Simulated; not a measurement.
The numbers below are computed, except where a source is named.
Ionisation ladder of tungsten, from W LXVII to W LXXIV. Each ion is in the ground configuration listed by NIST, and IE = E(next ion) - E(this ion), with E = 0 for the bare nucleus. Level of theory: non-relativistic Kohn-Sham, PBE, spin-polarised, spherical densities, point nucleus; open shells are filled with parallel spins first (spin-orbit coupling, left out, can overturn this in heavy ions); relativity is left out, which matters for an element this heavy (a radial shooting solver on a logarithmic mesh with Libxc functionals).

species   configuration  E (hartree)  IE, Delta-SCF (eV)  -e(HOMO) (eV)     HOMO  <r> HOMO (bohr)  IE, NIST (eV)       kind  error (eV)
W LXVII    [He] 2s2 2p4   -9170.8832             16062.4        15911.5  2p down           0.0710          16252  semi-emp.      -189.6
W LXVIII   [He] 2s2 2p3   -8580.5997             16476.7        16316.2    2p up           0.0705          16588  semi-emp.      -111.3
W LXIX     [He] 2s2 2p2   -7975.0921             16795.7        16636.8    2p up           0.0701          18476  semi-emp.     -1680.3
W LXX      [He] 2s2 2p1   -7357.8613             17108.6        16953.6    2p up           0.0698          18872  semi-emp.     -1763.4
W LXXI         [He] 2s2   -6729.1334             17541.8        17427.2       2s           0.0828          19362  semi-emp.     -1820.2
W LXXII        [He] 2s1   -6084.4829             17837.9        17722.8    2s up           0.0824        19686.7     theory     -1848.9
W LXXIII           [He]   -5428.9527               73238          72781       1s           0.0204        79181.9     theory     -5944.4
W LXXIV             1s1   -2737.5214               74492          74032    1s up           0.0203        80755.9     theory     -6264.2

Reference values: NIST Atomic Spectra Database (exp. = measured, semi-emp. = semi-empirical, theory = theoretical value adopted there). The ionisation energy per charge of the ion left behind rises most, in proportion, at W LXXIII ([He]), from 247.75 to 1003.3 eV. Against the entries that are not theoretical the mean signed error is -5.9 % and the largest -9.4 %. Relativity is left out here, which matters for elements this heavy. Open shells are spherical and high-spin; term and fine-structure splittings are not resolved.

Run times: 8 timed runs behind this needed 0.03 to 0.07 s of wall time each (median 0.06 s), on one thread (processor not recorded).
